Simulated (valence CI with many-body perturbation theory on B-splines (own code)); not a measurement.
Values are calculated unless marked as measured or tabulated.
# Level structure of Bh⁴¹⁺

Level of theory: configuration interaction combined with many-body perturbation theory (CI+MBPT): six valence electrons over a frozen Dirac-Fock core [Kr] 4d10 4f14, a basis of 9 s, 9 p, 8 d, 6 f, 3 g, 1 h functions for each j, with the one-electron correlation potential Σ1, the two-electron term Σ2, the three-electron term Σ3, Breit, model QED; selected CI, second order for the rest, scaled by the run's own slope (own B-spline code, finite nucleus).

The last digits are not significant, and no measured levels were compared; by estimate large intervals hold to a few tenths of a per cent, small ones and those within an open d or f shell to about a per cent. The list stops below the first excitations out of the core. The start configuration was taken from a lighter ion of the sequence.

Levels 1 to 16 of 16, with energies above the lowest level, (5s^2 5p1/2^2 5p3/2^2) J=2. "Leading %" is the weight of the configuration and term that name the level; weights of strongly mixed levels are sums over their largest components and can fall short, and the name can then belong to a minority configuration. In the jj column 3d3/2^4 stands for four electrons in 3d with j = 3/2.

```tsv
No.	Configuration	Term	J	E (cm⁻¹)	Leading %	g	Second component	Leading jj
1	5s2 5p4	3P	2	0	68	1.336	32 % 5s2 5p4 1D	5s^2 5p1/2^2 5p3/2^2 (100 %)
2	5s2 5p4	1S	0	58246	65		35 % 5s2 5p4 3P	5s^2 5p1/2^2 5p3/2^2 (99 %)
3	5s2 5p3 5d	3D°	2	1220400	32	1.048	20 % 5s2 5p3 5d 3F°	5s^2 5p1/2^2 5p3/2 5d3/2 (99 %)
4	5s2 5p3 5d	3P°	0	1237700	64		25 % 5s2 5p3 5d 5D°	5s^2 5p1/2^2 5p3/2 5d3/2 (99 %)
5	5s2 5p3 5d	3D°	1	1244500	34	1.107	28 % 5s2 5p3 5d 3P°	5s^2 5p1/2^2 5p3/2 5d3/2 (99 %)
6	5s2 5p3 5d	3F°	3	1246800	28	1.089	21 % 5s2 5p3 5d 3G°	5s^2 5p1/2^2 5p3/2 5d3/2 (98 %)
7	5s2 5p3 5d	3F°	4	1496100	51	1.253	24 % 5s2 5p3 5d 5D°	5s^2 5p1/2^2 5p3/2 5d5/2 (100 %)
8	5s2 5p3 5d	3D°	2	1524700	34	1.236	22 % 5s2 5p3 5d 3P°	5s^2 5p1/2^2 5p3/2 5d5/2 (98 %)
9	5s2 5p4	3P	1	1544400	99	1.498		5s^2 5p1/2 5p3/2^3 (99 %)
10	5s2 5p4	1D	2	1571200	67	1.157	32 % 5s2 5p4 3P	5s^2 5p1/2 5p3/2^3 (99 %)
11	5s2 5p3 5d	3D°	3	1590200	45	1.212	17 % 5s2 5p3 5d 1F°	5s^2 5p1/2^2 5p3/2 5d5/2 (97 %)
12	5s2 5p3 5d	3D°	1	1614200	34	1.059	29 % 5s2 5p3 5d 3P°	5s^2 5p1/2^2 5p3/2 5d5/2 (98 %)
13	5s 5p5	3P°	2	2378800	95	1.490		5s 5p1/2^2 5p3/2^3 (95 %)
14	5s 5p5	1P°	1	2459000	57	1.175	35 % 5s 5p5 3P°	5s 5p1/2^2 5p3/2^3 (92 %)
15	5s2 5p2 5d2	3F	2	2461100	40	0.772	22 % 5s2 5p2 5d2 5G	5s^2 5p1/2^2 5d3/2^2 (99 %)
16	5s2 5p2 5d2	3P	0	2518000	58		26 % 5s2 5p2 5d2 5D	5s^2 5p1/2^2 5d3/2^2 (99 %)
```

The ionisation energy to 5s2 5p3 2P°_3/2 of the next ion comes out as 1603 eV. All 16 levels together are meant to be complete up to 2562300 cm⁻¹.

The calculation behind this took 7.9 min (wall time) on one thread of Intel Xeon at 2.3 GHz. The host was shared, so the time is rough.
